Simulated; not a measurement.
Ionisation ladder of zirconium, from Zr to Zr2+. Each ion is in the ground configuration listed by NIST, and IE = E(next ion) - E(this ion). Method: scalar-relativistic Kohn-Sham, r2SCAN, spin-unpolarised, spherical densities, finite nucleus; meta-GGA in the generalised Kohn-Sham scheme; Fermi nuclear charge, rms radius 4.2694 fm; computed with a radial shooting solver on a logarithmic mesh with Libxc functionals.

| species | configuration | E (hartree) | IE, Delta-SCF (eV) | -e(HOMO) (eV) | HOMO | <r> HOMO (bohr) | IE, NIST (eV) | kind | error (eV) |
|---|---|---|---|---|---|---|---|---|---|
| Zr | [Kr] 4d2 5s2 | -3599.02953 | 7.185 | 3.484 | 4d | 2.30 | 6.634 | exp. | +0.551 |
| Zr+ | [Kr] 4d2 5s1 | -3598.76549 | 12.539 | 9.815 | 4d | 2.14 | 13.130 | exp. | -0.591 |
| Zr2+ | [Kr] 4d2 | -3598.30468 | 22.173 | 16.929 | 4d | 2.00 | 23.170 | semi-emp. | -0.997 |

Reference values: NIST Atomic Spectra Database (exp. = measured, semi-emp. = semi-empirical, theory = theoretical value adopted there). The ionisation energy per charge of the ion left behind rises most, in proportion, at Zr2+ ([Kr] 4d2), from 6.270 to 7.391 eV. Against the entries that are not theoretical the mean signed error is -0.2 % and the largest +8.3 %. Spin polarisation and multiplet splitting are left out, so open shells lie too high by an amount that depends on their filling.

Beside tabulated values, note that spin-unpolarised runs miss the spin-polarisation part of the exchange energy of open shells.

Cost: 4 timed runs behind this took 0.12 to 5.8 s of wall time each, on one thread (processor not recorded).
